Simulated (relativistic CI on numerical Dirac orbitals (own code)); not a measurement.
**What each ingredient does to the levels of Fm⁶⁴⁺**

Base calculation: Dirac-Coulomb-Breit CI, separate exchange-only KLI orbitals for each configuration, QED by a radiative potential, unscaled Slater integrals.

Configurations in the expansion (outside the closed core [Ar] 3d10): 4s2 4p6, 4s2 4p5 4d, 4s2 4p5 4f, 4s 4p6 4d, 4s 4p6 4f, 4s2 4p5 5s, 4p6 4d 4f, 4s2 4p5 5p, 4s2 4p5 5d, 4s 4p6 5s, 4s2 4p5 5f, 4s2 4p5 5g, 4s 4p6 5p, 4p6 4f 5s, 4s 4p6 5d, 4s2 4p5 6s, 4s 4p6 5f, 4s2 4p5 6p, 4s 4p6 5g, 4s2 4p5 6d, 4s2 4p5 6f, 4p6 4d2, 4p5 4d3, 4p5 4d2 4f, 4p5 4d2 5s, 4p5 4d2 5p, 4p6 4f2, 4p5 4d 4f2, 4p5 4f3, 4p5 4f2 5s, 4p5 4f2 5p, 4p6 4d 5s, 4p5 4d 4f 5s, 4p5 4d 5s2, 4p5 4d 5s 5p. Double excitations out of closed p, d and f shells are left out; levels of such configurations are missing from the list, as are those of other unlisted configurations, and high levels can miss mixing partners. These lack a partner that the ground configuration has and come out too high: 4s2 4p5 5d, 4s2 4p5 5f, 4s2 4p5 5g, 4s2 4p5 6s, 4s2 4p5 6p.

The lowest level and the first level of each name with at least 55 % of one term (blank where a level has no safe partner in the second run):

| Level | Base (eV) | Shift (eV) |
| --- | --- | --- |
| 4s2 4p6 1S_0 | 0.000 | 0.000 |
| 4s2 4p5 4d 3P°_0 | 244.362 | -0.353 |
| 4s2 4p5 4d 3P°_1 | 253.646 | -0.346 |
| 4s2 4p5 4d 3F°_4 | 344.023 | +0.018 |
| 4s2 4p5 4d 3D°_3 | 356.223 | -0.323 |
| 4s2 4p5 4d 1P°_1 | 383.550 | -0.324 |
| 4s2 4p5 4f 3D_1 | 640.834 | +1.296 |
| 4s2 4p5 4f 3D_2 | 650.025 | +0.538 |
| 4s2 4p5 4f 3G_5 | 675.013 | -0.226 |
| 4s2 4p5 4f 3F_4 | 685.680 | -0.325 |
| 4s2 4p5 4f 1D_2 | 686.592 | +0.003 |
| 4s2 4p5 4d 3F°_2 | 732.386 | +0.149 |
| 4s 4p6 4d 3D_1 | 934.018 | -1.752 |
| 4s 4p6 4d 3D_2 | 939.124 | -0.480 |

At this charge energies of transitions that change n are usually good to better than 1 %, and those within a shell (Δn = 0) to a few per cent.

One thing was changed in a second run, which moved the levels as shown. Which?
A. configuration mixing switched off
B. Breit term removed
C. QED terms removed

A. Configuration mixing switched off. Without mixing, levels that were pushed by configurations of the same parity and J return to their single-configuration places.

LS names give the leading component of a level, which can be under half, so a name can repeat, a term be missing and a line seem to break the LS rules.

Cost: of two timed runs behind this, the shorter took 4.4 s of wall time and the longer 4.5 s, on one thread of Arm Neoverse V2. The hosts were shared, so the times are rough.
